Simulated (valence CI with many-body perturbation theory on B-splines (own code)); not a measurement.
## Eu²²⁺: what the settings do

Calculated by relativistic CI+MBPT: five valence electrons over a frozen Dirac-Fock core [Kr], a basis of 6 s, 6 p, 5 d, 5 f, 1 g functions for each j, with the one-electron correlation potential Σ1, the two-electron term Σ2, the three-electron term Σ3, Breit, model QED; selected CI, second order for the rest, scaled by the run's own slope (own B-spline code, finite nucleus).

No measured levels were compared; by estimate terms of the open shell hold to 2 to 4 % of their energy, and close levels can change places. Among the levels kept, up to 450 cm⁻¹ of a level comes from second order outside the variational space, and about a tenth of that is noise between levels of different J, which matters for small intervals. Only levels of the ground parity were solved; by the run's estimate the other parity begins above the list, which can be wrong where configurations are misplaced.

The reference run has the lowest level (4d3/2^4 4d5/2) J=5/2 and an ionisation energy of 709.541 eV. Its largest variational space holds 9955 state functions.

Levels are named by their leading jj configuration (3d3/2^4 stands for four electrons in 3d with j = 3/2), which in mixed levels can hold well under half, so a name can repeat and another be missing. Letters in brackets count levels of one name in rising energy.

Changed runs:
A. Breit term on → off
B. correlating orbitals by l 3 3 3 3 1 → 4 4 0 0 0; scale of Σ1 1 → 0; scale of Σ2 1 → 0; three-electron term on → off
C. core polarisation of operators on → off
D. scale of Σ2 1 → -1 (bad on purpose)

Excitation energies of the reference run in cm⁻¹, and shifts in cm⁻¹:

```csv
Level,Reference,A,B,C,D
(4d3/2^3 4d5/2^2) J=5/2 [a],39716,+225,+4249,0,+3631
(4d3/2^3 4d5/2^2) J=7/2 [a],64647,+744,+5990,0,+6385
(4d3/2^3 4d5/2^2) J=3/2 [a],67241,+517,+4633,0,+2593
(4d3/2^3 4d5/2^2) J=11/2,69678,+1206,+6666,0,+8955
(4d3/2^3 4d5/2^2) J=9/2,75801,+1103,+6547,0,+7955
(4d3/2^3 4d5/2^2) J=5/2 [b],77105,+1022,+5068,0,+5026
(4d3/2^3 4d5/2^2) J=1/2,82398,+828,+4170,0,+1499
(4d3/2^3 4d5/2^2) J=7/2 [b],93956,+963,+8086,0,+7526
(4d3/2^2 4d5/2^3) J=5/2 [a],101342,+1348,+4747,0,+2986
(4d3/2^2 4d5/2^3) J=7/2 [a],110818,+1745,+6902,0,+6536
(4d3/2^2 4d5/2^3) J=11/2,114079,+2205,+7278,0,+10875
(4d3/2^3 4d5/2^2) J=3/2 [b],115141,+1121,+5356,0,+1859
Ionisation energy (eV),709.541,+0.058,-5.181,0,-5.108
```

No effect on these energies: C.

Run times: 5 timed runs behind this took 30 to 81 s of wall time each (median 55 s), on one thread of Intel Xeon 6975P-C (Granite Rapids). The hosts were shared with other jobs, which can slow a run.
